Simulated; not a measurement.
Two members of one family (Series CuX(CNMe)), computed with an electronic-structure code in the gas phase. The two geometries come from different levels. A negative affinity means that the extra electron isn't bound at that geometry and level; within about 0.2 eV of zero the sign isn't settled. Binding counts from free atoms in the multiplicity of their measured ground term, without zero-point energy. Names give formal oxidation states. A dash marks a value that wasn't run or was left out as unsound. The structures are stationary points that may keep the symmetry of their start. Remarks come from the PBE and PBE0 runs and from stability tests at other levels; not every state was tested. A HOMO above zero means that the electron is unbound at that level and held by the basis, or that self-interaction error raises the level; the energy of removing that electron tells which. HOMO above LUMO (over both spins in singlets and doublets, within one spin in higher multiplets; at PBE or PBE0), or a gap under 0.15 eV within one spin, warns that the state may not be the lowest or that an electron is smeared out.

First: Cu(CNMe)(SH) (singlet, charge 0, r2SCAN-D4/def2-SVP geometry).

```xyz
9

Cu    1.210    1.523    0.855
C     0.217    0.161    0.224
N    -0.433   -0.725   -0.191
C    -1.210   -1.789   -0.685
H    -1.175   -2.637    0.016
H    -0.824   -2.120   -1.662
H    -2.256   -1.471   -0.804
S     2.402    3.119    1.637
H     2.069    3.938    0.611
```

```tsv
level	HOMO (eV)	LUMO (eV)	gap (eV)	vertical IE (eV)	vertical EA (eV)	vertical triplet (eV)	binding per atom (eV)
PBE-D4/def2-TZVP	-4.65	-2.08	2.57	7.75	–	3.73	3.96
PBE-D4/def2-TZVPD	-4.79	-2.21	2.59	–	-0.15	–	3.97
r2SCAN-D4/def2-TZVP	-4.86	-1.92	2.94	7.75	–	3.74	3.85
PBE0-D4/def2-TZVPD	-5.75	-1.34	4.41	–	-0.27	–	3.82
ωB97M-V/def2-TZVP	-7.73	0.89	8.61	–	–	–	3.82
```

Metal–donor distances: 1 × C 1.80 Å, 1 × S 2.14 Å. Remarks: HOMO above zero (-1 doublet), gap within one spin near zero at PBE or PBE0 (-1 doublet).

Second: Cu(CNMe)(OH) (singlet, charge 0, PBE0-D4/def2-SVP geometry).

Cartesian coordinates in Å:
```
Cu 0.3432 -0.5642 2.0610
C 0.1184 -0.0371 0.3502
N -0.0398 0.2937 -0.7598
C -0.2277 0.6940 -2.0924
H 0.5298 1.4428 -2.3704
H -1.2268 1.1352 -2.2174
H -0.1336 -0.1727 -2.7632
O 0.6105 -1.0428 3.7507
H 0.0261 -1.7490 4.0415
```

**Question.** What does the change do? Estimate second minus first.

**Answer.** 
| level | Δ HOMO (eV) | Δ LUMO (eV) | Δ gap (eV) | Δ vertical IE (eV) | Δ vertical EA (eV) | Δ vertical triplet (eV) | Δ binding per atom (eV) |
| --- | --- | --- | --- | --- | --- | --- | --- |
| PBE-D4/def2-TZVP | -0.15 | 0.31 | 0.46 | 0.51 | – | 0.29 | 0.16 |
| PBE-D4/def2-TZVPD | -0.16 | 0.31 | 0.47 | – | -0.22 | – | 0.16 |
| r2SCAN-D4/def2-TZVP | -0.15 | 0.32 | 0.47 | 0.45 | – | 0.20 | 0.14 |
| PBE0-D4/def2-TZVPD | -0.48 | 0.31 | 0.80 | – | -0.22 | – | 0.13 |
| ωB97M-V/def2-TZVP | -0.76 | 0.33 | 1.08 | – | – | – | 0.13 |

Metal–donor distances: 1 × C 1.80 Å, 1 × O 1.78 Å. Remarks: HOMO above zero (-1 doublet), gap within one spin near zero at PBE or PBE0 (-1 doublet).

Cost: 26 timed runs behind this (inputs of 9 atoms) took 1.9 to 79 s of wall time each (median 9 s), on 4 threads of Arm Neoverse V1. Among them: PBE0-D4/def2-TZVP single point (2 runs), 3.7 to 4.4 s each; PBE-D4/def2-TZVP single point (6 runs), 1.9 to 12 s each; r2SCAN-D4/def2-TZVP single point (6 runs), 3.8 to 79 s each; wB97M-V/def2-TZVP single point (2 runs), 8 to 12 s each; PBE0-D4/def2-SVP relaxation, 15 s; PBE0-D4/def2-TZVPD single point (4 runs), 3.4 to 46 s each. Launch command: `dft run in.yaml --threads 4 --pin off --events-out ev --progress --plain --max-ram 3916MiB`. The times give a sense of scale, and aren't a controlled comparison. The hosts were shared, and the program was a development build.
